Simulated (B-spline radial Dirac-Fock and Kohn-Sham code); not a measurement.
Calculated with a radial atomic solver, using multi-electron Dirac-Fock with separately optimised hole states, Breit and Lamb-shift corrections added in first order. Electron correlation is not included.

Q: Identify the element and charge state from the binding energies below (tabulated ground configuration; the least bound level is included).

| level | binding energy (eV) |
| --- | --- |
| K | 11598.4 |
| L1 | 1915.0 |
| L2 | 1746.9 |
| L3 | 1715.4 |
| M1 | 594.1 |
| M2 | 532.8 |
| M3 | 526.8 |

A: Ge¹⁴⁺: Z = 32 with 18 electrons, [Ne] 3s2 3p6. The hydrogen-like estimate √(E/Ry) = 29.2 for the K level lies 2.8 below Z; the outermost level, at 526.8 eV, fixes the charge.

Q: An atom or ion in its tabulated ground configuration has these computed binding energies (the last is its least bound level). Which is it?

| level | binding energy (eV) |
| --- | --- |
| 3p1/2 | 6803.0 |
| 3p3/2 | 5638.5 |
| 3d3/2 | 5010.4 |
| 4p3/2 | 1887.6 |
| 4f5/2 | 1146.5 |
| 5p1/2 | 911.9 |
| 5d | 691.2 |

A: Bk²⁵⁺: Z = 97 with 72 electrons, [Xe] 4f14 5d4.

Q: An atom or ion in its tabulated ground configuration has these computed binding energies (the last is its least bound level). Which is it?

```
level  binding energy (eV)
   L1              15938.1
   M2               3629.9
   M3               3142.0
   N1                969.5
   N6                211.3
   O3                153.7
 O4,5                85.22
```

A: Pb⁵⁺: Z = 82 with 77 electrons, [Xe] 4f14 5d9.
